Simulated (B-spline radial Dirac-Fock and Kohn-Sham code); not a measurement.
# Binding energies of Hs

System: the free hassium atom, configuration [Rn] 5f14 6d7 7s1 (not the ground configuration); nuclear rms radius 5.9666 fm (A = 269).

Calculated with a radial atomic solver, using multi-electron Dirac-Fock with separately optimised hole states, Breit and Lamb-shift corrections added in first order. No correlation. Energies are counted from the vacuum level. Subshells whose hole state is unreliable or did not converge are left out.

All terms are in eV, carry their sign (relaxation lowers the binding energy) and add up to the binding energy; ⟨r⟩ is the mean radius of the orbital in the initial state.

| subshell | −ε (Koopmans) | relaxation | Gaunt | retardation | QED | binding energy | ⟨r⟩ (bohr) |
| --- | --- | --- | --- | --- | --- | --- | --- |
| 1s | 174480.4 | -127.35 | -949.81 | 92.07 | -460.73 | 173034.6 | 0.011 |
| 2s | 35048.2 | -76.97 | -128.00 | 10.78 | -85.52 | 34768.5 | 0.043 |
| 2p1/2 | 34006.0 | -84.51 | -211.76 | 16.31 | -15.23 | 33710.8 | 0.034 |
| 2p3/2 | 25167.6 | -73.80 | -119.23 | 31.37 | -12.64 | 24993.3 | 0.047 |
| 3s | 9390.3 | -46.11 | -27.51 | 2.55 | -19.58 | 9299.7 | 0.114 |
| 3p1/2 | 8902.1 | -48.30 | -44.24 | 2.61 | -4.05 | 8808.2 | 0.106 |
| 3p3/2 | 6767.3 | -42.43 | -24.25 | 6.73 | -3.71 | 6703.7 | 0.128 |
| 3d3/2 | 6020.4 | -46.91 | -19.00 | 2.01 | 1.13 | 5957.6 | 0.110 |
| 3d5/2 | 5641.2 | -45.17 | -13.50 | 2.18 | 0.28 | 5585.0 | 0.116 |
| 4s | 2673.3 | -24.80 | -7.00 | 0.66 | -5.50 | 2636.7 | 0.245 |
| 4p1/2 | 2439.2 | -25.22 | -11.29 | 0.61 | -1.01 | 2402.2 | 0.241 |
| 4p3/2 | 1834.2 | -22.10 | -5.51 | 1.74 | -0.97 | 1807.3 | 0.281 |
| 4d3/2 | 1471.0 | -22.77 | -3.55 | 0.31 | 0.34 | 1445.3 | 0.273 |
| 4d5/2 | 1369.0 | -21.94 | -2.15 | 0.37 | 0.12 | 1345.4 | 0.285 |
| 4f5/2 | 891.9 | -23.49 | -0.40 | -0.13 | 0.38 | 868.3 | 0.265 |
| 4f7/2 | 862.7 | -23.05 | 0.25 | -0.11 | 0.28 | 840.1 | 0.270 |
| 5s | 682.1 | -12.56 | -1.76 | 0.15 | -1.55 | 666.4 | 0.492 |
| 5p1/2 | 578.7 | -12.27 | -2.80 | 0.12 | -0.25 | 563.5 | 0.502 |
| 5p3/2 | 412.7 | -10.40 | -1.17 | 0.43 | -0.24 | 401.4 | 0.583 |
| 5d5/2 | 235.7 | -9.23 | -0.21 | 0.05 | 0.05 | 226.3 | 0.651 |
| 5f5/2 | 56.47 | -7.52 | 0.19 | -0.05 | 0.08 | 49.16 | 0.791 |
| 5f7/2 | 51.72 | -7.28 | 0.29 | -0.05 | 0.06 | 44.75 | 0.810 |
| 6p1/2 | 82.43 | -4.31 | -0.49 | 0.01 | -0.04 | 77.59 | 1.126 |
| 6p3/2 | 49.57 | -2.99 | -0.14 | 0.07 | -0.03 | 46.47 | 1.376 |
| 6d | 8.19 | -1.41 | 0.01 | 0.00 | 0.01 | 6.81 | 2.195 |
| 7s | 9.72 | -0.52 | -0.03 | 0.00 | -0.04 | 9.13 | 2.923 |

For the deepest level, K (1s), the Breit terms make up -0.496 % of the binding energy, QED -0.266 % and orbital relaxation -0.074 %.

Spin-orbit splittings: 2p 8717.5 eV, 3p 2104.5 eV, 3d 372.6 eV, 4p 594.9 eV, 4d 99.90 eV, 4f 28.17 eV, 5p 162.2 eV.
